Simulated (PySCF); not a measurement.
**Electron correlation in Rn⁺ (radon, charge +1)**

[Xe] 4f14 5d10 6s2 6p5, 2P determinant. All numbers are calculated (PySCF 2.14, scalar relativity through the core potential, in cc-pVDZ-PP with ECP60MDF (4s3p2d, 23 functions)). Frozen: 5s2 5p6 5d10; 7 electrons correlated.

MP2 pair energies summed by pair of shells (mhartree):

```tsv
pair	energy	share (%)
6p-6p	-45.17	69.4
6s-6p	-17.09	26.2
6s-6s	-2.86	4.4
```

Total MP2 correlation energy: -65.12 mhartree.

Same-spin part -17.19 and opposite-spin part -47.93 mhartree; SCS-MP2 scales them by 1/3 and 6/5 to -63.25 mhartree.

```tsv
level	correlation energy (mhartree)
CCSD	-75.18
(T)	-0.52
CCSD(T)	-75.70
```

Diagnostics: T1 = 0.0057, D1 = 0.0132, largest double amplitude 0.040.

Task: Is a single reference adequate?

Result: Yes, within this model without spin-orbit coupling: T1 lies below 0.03 and no double amplitude reaches 0.07.

Timing: one of the runs behind this, made with PySCF, took 0.11 s of wall time on one thread of Arm Neoverse V1. The host was shared with other jobs. Work shared with other runs, such as the integrals, isn't counted.
